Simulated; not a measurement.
Species: Md V. Configuration: [Rn] 5f11.

All-electron calculation, scalar-relativistic Kohn-Sham, PBE, spin-polarised, spherical densities, finite nucleus; open shells are filled with parallel spins first (spin-orbit coupling, left out, can overturn this in heavy ions); Fermi nuclear charge, rms radius 5.89 fm (estimated from 0.836 A^(1/3) + 0.57 fm). Program: a radial shooting solver on a logarithmic mesh with Libxc functionals.

Energy parts (eV):
| part | energy |
|---|---|
| total | -968863.93 |
| kinetic | 1190420.54 |
| electron-nucleus | -2495244.47 |
| Hartree | 351176.09 |
| exchange-correlation | -15216.08 |

Orbitals (lengths in bohr, moments of r in powers of bohr; r(max) is where P^2 peaks; r(90%) holds 90 % of the orbital's charge):
| orbital | occ. | eigenvalue (eV) | r(max) | <r^4> | r(90%) |
|---|---|---|---|---|---|
| 1s down | 1 | -146259.1 | 0.006776 | 1.171e-07 | 0.0221 |
| 1s up | 1 | -146259.1 | 0.006776 | 1.171e-07 | 0.0221 |
| 2s up | 1 | -28419.43 | 0.04154 | 0.00001525 | 0.0777 |
| 2s down | 1 | -28419.42 | 0.04154 | 0.00001525 | 0.0777 |
| 2p up | 3 | -22747.00 | 0.03660 | 0.00001547 | 0.0779 |
| 2p down | 3 | -22746.98 | 0.03660 | 0.00001547 | 0.0779 |
| 3s up | 1 | -7418.812 | 0.1184 | 0.0005362 | 0.189 |
| 3s down | 1 | -7418.328 | 0.1184 | 0.0005362 | 0.189 |
| 3p up | 3 | -5876.831 | 0.1237 | 0.0006937 | 0.202 |
| 3p down | 3 | -5876.312 | 0.1237 | 0.0006937 | 0.202 |
| 3d up | 5 | -4726.877 | 0.1016 | 0.0005440 | 0.190 |
| 3d down | 5 | -4726.464 | 0.1016 | 0.0005439 | 0.190 |
| 4s up | 1 | -2023.464 | 0.2626 | 0.01034 | 0.393 |
| 4s down | 1 | -2023.160 | 0.2627 | 0.01034 | 0.393 |
| 4p up | 3 | -1521.701 | 0.2854 | 0.01517 | 0.433 |
| 4p down | 3 | -1521.452 | 0.2855 | 0.01516 | 0.433 |
| 4d up | 5 | -1083.480 | 0.2879 | 0.01859 | 0.457 |
| 4d down | 5 | -1083.198 | 0.2879 | 0.01858 | 0.457 |
| 4f up | 7 | -643.2891 | 0.2458 | 0.01865 | 0.459 |
| 4f down | 7 | -642.8315 | 0.2458 | 0.01863 | 0.459 |
| 5s up | 1 | -504.4644 | 0.5333 | 0.1663 | 0.783 |
| 5s down | 1 | -503.0534 | 0.5329 | 0.1657 | 0.782 |
| 5p up | 3 | -343.0499 | 0.5982 | 0.2836 | 0.896 |
| 5p down | 3 | -341.2694 | 0.5977 | 0.2826 | 0.895 |
| 5d up | 5 | -192.0090 | 0.6654 | 0.5343 | 1.05 |
| 5d down | 5 | -189.9914 | 0.6646 | 0.5341 | 1.05 |
| 6s up | 1 | -108.5399 | 1.106 | 3.629 | 1.69 |
| 6s down | 1 | -106.9081 | 1.108 | 3.698 | 1.70 |
| 6p up | 3 | -69.1135 | 1.332 | 8.693 | 2.11 |
| 6p down | 3 | -67.9848 | 1.338 | 8.955 | 2.13 |
| 5f up | 7 | -53.6896 | 0.7936 | 2.591 | 1.55 |
| 5f down | 4 | -51.7605 | 0.7933 | 2.730 | 1.57 |

The highest occupied level is 5f down at -51.761 eV. For comparison, the ionisation energy in NIST's Atomic Spectra Database is 54 eV (theoretical). In exact Kohn-Sham theory the highest level is minus the ionisation energy, but local and semilocal functionals leave it too shallow, through self-interaction and a potential that decays too fast; potentials with the right tail come closer.

Run time: the run behind this took 0.32 s of wall time on one thread (processor not recorded).
